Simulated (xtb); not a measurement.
F₃Zr, charge +2, quartet, geometry from GFN2-xTB of the parent state (such geometries of metal compounds can be far from the true shape) (the multiplicity is a formal guess, and gives an excited state: one electron sits in the zirconium d levels, above holes in the fluorine levels).

xtb was given this input:
```
$ xtb mol.xyz --gfn 1 --chrg 2 --uhf 3 --json

# file mol.xyz
4

Zr     0.02000427     0.26414978     0.08294750
F      1.66513418    -0.48457307    -0.23468234
F     -0.80901794    -0.79026402     1.33548922
F     -0.94502410     0.10083807    -1.46946243
```

Task: What Mulliken partial charges in atom order does xtb with GFN1-xTB give?

Result: Zr1 1.97, F2 0.01, F3 0.01, F4 0.01

Task: What total energy does GFN1-xTB give?

Result: -15.4140 Eh
